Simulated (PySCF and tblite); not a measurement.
C₆H₁₃N, numbered as in [CH3:1][N:2]1[CH2:3][CH2:4][CH2:5][CH2:6][CH2:7]1.

The ensemble was built from 90 distance-geometry starts (ETKDG and KDG, MMFF94s, GFN2-xTB) and rests on PBE0-D3(BJ)/def2-SVP geometries. Free energies are PBE0-D3(BJ)/def2-TZVP single points with GFN2-xTB rigid-rotor and vibrational terms (modes under about 100 cm⁻¹ blended into free rotors). Symmetry numbers and mirror images are counted. Conformers within 4 kcal/mol (GFN2-xTB free energy) were kept, 5 at most. GIAO shieldings: PBE0/pcSseg-1. Shifts are against TMS (¹H), TMS (¹³C), NH3 (¹⁵N) at the same level. Run with PySCF (density fitting) and tblite.

Q: What shifts does this protocol give at 298.15 K under fast conformational exchange?

A: ¹H: 2.11 (H1, 3H), 2.01 (H3/H7, 4H), 1.41 (H4/H6, 4H), 1.22 (H5, 2H) ppm. ¹³C: 56.0 (C3/C7), 47.2 (C1), 28.2 (C4/C6), 26.3 (C5) ppm. ¹⁵N: 53.8 (N2) ppm.

Q: How do the conformers differ?

A: The 6-ring runs over atoms 2–3–4–5–6–7.
```json
{"conformer": "1", "shape": "6-ring chair (all substituents equatorial)", "weight %": "99.8"}
{"conformer": "2", "shape": "6-ring chair (C1 axial)", "weight %": "0.2"}
```

```csv
signal,1,2,average
H1,2.11,2.43,2.11
H3/H7,2.00,2.71,2.01
H4/H6,1.41,1.22,1.41
H5,1.22,1.49,1.22
C1,47.2,40.4,47.2
C3/C7,56.0,54.6,56.0
C4/C6,28.2,20.2,28.2
C5,26.3,28.4,26.3
N2,53.8,34.4,53.8
```

Unscaled ¹⁵N shifts at such levels can be off by tens of ppm; differences between conformers or isomers are more reliable. Shifts are unscaled: against experiment ¹³C can be off by 15 ppm or more and ¹H by 0.8 ppm.


¹⁵N shifts are against a computed isolated NH3 molecule, about 20 ppm from the liquid.

Cost: the run behind this (20 atoms in its input) needed 1.8 min of wall time on one thread of Arm Neoverse V1. The host was shared, so the time is rough.
